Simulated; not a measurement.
Computed with an electronic-structure code on PBE0-D4/def2-TZVP structures; ΔE is electronic, products minus reactants. CBS: MP2 limit from def2 TZ/QZ plus the TZ coupled-cluster correction, frozen cores. Functionals use def2-TZVPP. B3LYP here is the variant with VWN-RPA as its local correlation; programs differ in this. For Ge, Se outer-core shells are correlated without core-valence functions, which leaves a few kJ/mol of doubt a bond. Scalar relativity is left out up to krypton. Each species was taken in one conformer, which may not be the lowest.

Consider the redistribution: `C=C([SiH3])[SeH]` + `OC#[C][GeH3]` → `OC#C[SeH]` + `C=[C]([SiH3])[GeH3]`.

| level | ΔE (eV) |
| --- | --- |
| B3LYP-D4 | 0.38 |
| ωB97X-V | 0.38 |
| HF/def2-QZVPP | 0.43 |
| HF/CBS(def2) | 0.43 |

Q: What does CCSD(T)/CBS give? (Best estimate.)

A: The calculation gave: +0.41 eV. The listed levels differ from it by -0.03, -0.03, 0.02, 0.02 eV.

Largest T1 diagnostic among the species: 0.013.

CCSD(T)/CBS has its own doubt, a few kJ/mol and more with outer-core shells, so smaller differences from it don't rank the levels.

Wall times of runs on species here (6 to 12 atoms): PBE0-D4/def2-TZVPP single point (4 runs), 2.2 to 6 s each; CCSD(T)/def2-TZVPP single point (4 runs), 44 s to 3.4 min each. They ran on 2 to 4 threads of various AMD EPYC and Arm Neoverse processors. The hosts were shared, so the times are rough. The program was a development build.
